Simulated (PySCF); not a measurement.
# What settings do to a single point of [Hg(HCN)2]2+

The sound run of [Hg(HCN)2]2+ (singlet) uses PySCF 2.14.0, RKS B3LYP, Hg def2-SVP with ECP60, N def2-SVP, C def2-SVP, H def2-SVP; non-relativistic Hamiltonian with scalar-relativistic core potentials where named; density fitting; no spin-orbit coupling, grid (50, 194), threshold 1e-8 Eh and 55 cycles, at the relaxed geometry:

```xyz
7

Hg    0.0000    0.0000    0.0000
N     0.0000    0.0000    2.0288
C     0.0000    0.0000    3.1781
H     0.0000    0.0000    4.2770
N     0.0000    0.0000   -2.0288
C     0.0000    0.0000   -3.1781
H     0.0000    0.0000   -4.2770
```

There Hg1 has a Mulliken charge of 1.10 e and the dipole about the centre of mass is 0.00 D. Each run below changes one thing and starts from free metal ions and neutral atoms unless it says otherwise; with 55 cycles, smearing, a level shift and second-order steps follow where DIIS fails, and their cycles count. Energy shifts count from the sound run.

| change | outcome | cycles | energy shift (eV) | largest force component (eV/Å) | charge on Hg1 (e) | dipole about the centre of mass (D) |
| --- | --- | --- | --- | --- | --- | --- |
| all coordinates × 1.12 | converged | 10 | 2.94 | 9.75 | 1.21 | 0.00 |
| start from a density of up to 30 smeared cycles (not counted) | converged | 6 | 0.0000 | 0.01 | 1.10 | 0.00 |
| grid (10, 14) | converged | 10 | 5.56 | 2.36 | 0.94 | 0.00 |

**Question.** How does the run with this change end: threshold 1e-05?

**Answer.** outcome converged, cycles 7, energy shift (eV) 0.0001, largest force component (eV/Å) 0.03, charge on Hg1 (e) 1.10, dipole about the centre of mass (D) 0.00.

Unsound on purpose, so not properties of the compound: grid (10, 14).

Forces carry noise of the integration grid, about 0.01 to 0.03 eV/Å.

Time and hardware: 6 timed runs behind this (inputs of 7 atoms) took 2.5 to 18 s of wall time each (median 3.9 s), on 2 threads of Arm Neoverse N1. The hosts were shared, so the times are rough.
